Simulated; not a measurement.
Input (RI-MP2/def2-TZVPP):
A basis named .json is the Basis Set Exchange file of that set.

Input:
```yaml
crystal:
  periodic: [false, false, false]
  atoms:
    - {symbol: C, position_ang: [-1.41252861, -0.46030656, 0.06426309]}
    - {symbol: Br, position_ang: [0.35005062, 0.11407245, -0.01592558]}
    - {symbol: H, position_ang: [-1.88850635, -0.48301087, 1.02928333]}
    - {symbol: H, position_ang: [-1.88809358, -0.74768542, -0.85746665]}
basis:
  gaussian:
    orbitals: def2-TZVPP
    fitting: {mean_field: def2-universal-jkfit, correlation: def2-TZVPP-RIFIT.json}
magnetization: {spin_polarized: true, initial_magnetization: 1}
correlation: {method: mp2, electrons: outside_noble_gas}
```

Output:

```
Functional definition: HF
integrals: 0.04 GiB planned
377 factors; integrals over basis functions are off by at most 9.4e-1 eV
295 factors; integrals over basis functions are off by at most 1.2e2 eV
mean field: 0.23 GiB planned
mean field evaluation 1: about -71059.1733 eV, gradient 1.0e1 eV
mean field evaluation 2: about -71059.9374 eV, gradient 4.2e0 eV
mean field evaluation 4: about -71060.1387 eV, gradient 8.8e-1 eV
mean field evaluation 8: about -71060.1606 eV, gradient 8.8e-7 eV
mean field -71060.16055604 eV, -2611.4127341277 hartree, gradient 8.8e-7 eV, S^2 0.769691; 0 other end points of the search recorded, 0 dependent functions left out
15 core orbitals not correlated
reference -71060.16055604 eV, -2611.4127341277 hartree; 7, 6 occupied and 85, 86 virtual orbitals, 295 factors
second order -8.39729623 eV of doubles, -0.00000000 eV of singles
Total energy: -71068.55785227 eV, -2611.7213290722 hartree
```

It need not be the lowest isomer of its formula.
